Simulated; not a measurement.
Species: Fr. Configuration: [Rn] 7s1 (the NIST ground configuration). Method: scalar-relativistic Kohn-Sham, PBE, spin-polarised, spherical densities, finite nucleus; open shells are filled with parallel spins first (spin-orbit coupling, left out, can overturn this in heavy ions); Fermi nuclear charge, rms radius 5.6951 fm; computed with a radial shooting solver on a logarithmic mesh with Libxc functionals.

Radial electron density D(r) = 4 pi r^2 rho(r):

r (bohr),D(r) (e/bohr),spin D(r)
0.0008151,12.45,0.000142
0.00115,20.01,0.000225
0.001609,31.04,0.000343
0.002269,47.02,0.000503
0.003201,67.87,0.000688
0.004516,91.60,0.000844
0.006319,112.4,0.000862
0.008913,123.3,0.000606
0.01257,119.0,0.0000645
0.01774,109.5,-0.000366
0.02482,118.7,0.0000475
0.03501,152.7,0.00124
0.04938,166.7,0.00115
0.06965,138.6,-0.000204
0.09747,141.3,0.00161
0.1375,157.3,0.00188
0.1939,105.3,0.000468
0.2736,103.6,0.00510
0.3828,98.19,-0.000782
0.54,45.51,0.0119
0.7617,31.61,-0.00139
1.074,18.40,0.0190
1.516,8.443,0.0257
2.121,4.857,-0.0163
2.992,1.749,0.106
4.22,0.4653,0.232
5.952,0.1904,0.179
8.329,0.05530,0.0552
11.75,0.005891,0.00589
16.57,0.0001437,0.000144

D(r) has 4 maxima, at r = 0.00958, 0.0459, 0.127, 0.321 bohr, and minima at 0.0189, 0.0811, 0.228 bohr, inside which lie 1.86, 10.91, 30.04 electrons.

Time and hardware: the calculation behind this needed 14 s of wall time on one thread (processor not recorded).
